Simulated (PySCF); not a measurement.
C₆H₁₃AlO.
SMILES with atom numbers: `[CH3:1][CH2:2][O:3][AlH:4][CH:5]1[CH2:6][CH2:7][CH2:8]1` (hydrogens: H9, H10, H11 on C1; H12, H13 on C2; H14 on Al4; H15 on C5; H16, H17 on C6; H18, H19 on C7; H20, H21 on C8)

Torsions of this conformer, `[CH3:1][CH2:2][O:3][AlH:4][CH:5]1[CH2:6][CH2:7][CH2:8]1`: C1–C2–O3–Al4 42°, C2–O3–Al4–C5 -175°, O3–Al4–C5–C6 43°.

The closed-shell ground state was solved at several levels (PySCF, density fitting, gas phase, non-relativistic). Isolated species at its PBE0-D3(BJ)/def2-SVP geometry (one conformer only).

| level | basis functions | total energy (Eh) | HOMO (eV) | LUMO (eV) | gap (eV) | dipole (D) |
| --- | --- | --- | --- | --- | --- | --- |
| B3LYP/def2-SVPD | 271 | -553.8680 | -6.99 | -0.86 | 6.13 | 0.22 |
| PBE0/pcSseg-1 | 208 | -553.5923 | -7.19 | -0.61 | 6.58 | 0.33 |

Estimate the row for wB97X-D/pcSseg-1, a basis of 208 functions; the other rows only guide the guess.

Total energy -553.9740 Eh, HOMO -9.05 eV, LUMO 1.10 eV, gap 10.15 eV, dipole 0.36 D.

Over all these levels, which gives the widest orbital gap and which the narrowest?

wB97X-D/pcSseg-1 (range-separated hybrid) has the widest, 10.15 eV, and B3LYP/def2-SVPD (global hybrid, 20 % exact exchange) the narrowest, 6.13 eV. Functional and basis both differ between the two, so the spread mixes both effects.

How far do the dipole and the HOMO energy spread over the levels?

The dipole runs from 0.22 to 0.36 D (mean 0.30 D) and the HOMO from -9.05 to -6.99 eV.

The pairwise dispersion term of wB97X-D wasn't added to the energies; at a given geometry it leaves orbitals and properties as they are.

Wall time of the runs with 21 atoms in the input: PBE0/pcSseg-1 NMR shielding, 38 s; wB97X-D/pcSseg-1 NMR shielding, 44 s; TDDFT B3LYP/def2-SVPD, 6.7 min. They ran on one thread (processor not recorded). This isn't a like-for-like benchmark.
